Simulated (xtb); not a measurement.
Cl2Sb, doublet, from a rough starting geometry (the spin is typed, not shown lowest).

Here is a job for xtb.
```
$ xtb mol.xyz --gfn 2 --uhf 1 --opt vtight --json

# file mol.xyz
3

Sb     0.70660850    -0.02701856     0.79468016
Cl     1.06016964     0.34691510    -1.46092759
Cl    -1.63482937    -0.29889403     0.68711113
```

Q: What does this run give for the total energy at the end of the optimisation, dipole moment?

A: 
| Item | Value |
|---|---|
| total energy at the end of the optimisation | -11.4050 Eh |
| dipole moment | 3.05 D |
